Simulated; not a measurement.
Species: Np XLIX. Configuration: [Kr] 4d9 (the NIST ground configuration). Method: Dirac Kohn-Sham, PBE, spin-unpolarised, spherical densities, point nucleus; open shells are shared between the two j in proportion to 2j + 1; computed with a radial shooting solver on a logarithmic mesh with Libxc functionals.

Normalised radial functions P(r) = r R(r) (large component), r in bohr:

```
   r/bohr * 4p1/2, o 4d3/2, + 4d5/2 (the largest magnitude, 2.17, reaches the edge; | marks zero, & curves that meet)
0.0007715                             &*
0.0008699                             &*
0.0009808                             &*
 0.001106                             &*
 0.001247                             &*
 0.001406                             &*
 0.001585                             &*
 0.001787                             &*
 0.001999                             &*
 0.002254                             & *
 0.002541                             & *
 0.002865                             & *
  0.00323                             & *
 0.003642                             &  *
 0.004107                             &  *
  0.00463                             &  *
 0.005221                             &   *
 0.005886                             &   *
 0.006637                             &    *
 0.007483                             &     *
 0.008437                             &     *
 0.009513                             &      *
  0.01073                             +o      *
  0.01209                             |&       *
  0.01363                             |&       *
  0.01537                             |&        *
  0.01733                             |+o        *
  0.01954                             | &        *
  0.02204                             | +o        *
  0.02465                             |  &        *
  0.02779                             |   &       *
  0.03133                             |    &     *
  0.03533                             |     +o *
  0.03983                             |      &o
  0.04491                             |   *    +o
  0.05063                             |*         &
  0.05709                          *  |           +o
  0.06437                      *      |             +o
  0.07258                  *          |              +o
  0.08183               *             |               &
  0.09226             *               |               &
    0.104            *                |             o+
   0.1173              *              |           o+
   0.1322                  *          |      o +
   0.1491                         *   | o +
   0.1681                         o+  |  *
   0.1895                  o +        |           *
   0.2137            o+               |                  *
    0.241       o+                    |                       *
   0.2717    o+                       |                          *
   0.3039   o+                        |                          *
   0.3426     &                       |                       *
   0.3863        &                    |                  *
   0.4356            +o               |             *
   0.4911                 +o          |        *
   0.5537                     +o      |    *
   0.6243                         &   |  *
   0.7039                           & |*
   0.7936                            &*
   0.8948                             &
    1.009                             &
```

4p1/2: eigenvalue -3314.7 eV, 2 radial nodes at r = 0.0522, 0.160 bohr, <r> = 0.291 bohr, 90 % of the charge inside 0.418 bohr. 4d3/2: eigenvalue -2773.1 eV, 1 radial node at r = 0.155 bohr, <r> = 0.307 bohr, 90 % of the charge inside 0.448 bohr. 4d5/2: eigenvalue -2713.5 eV, 1 radial node at r = 0.160 bohr, <r> = 0.315 bohr, 90 % of the charge inside 0.458 bohr.

Cost: the run behind this took 0.12 s of wall time on one thread (processor not recorded).
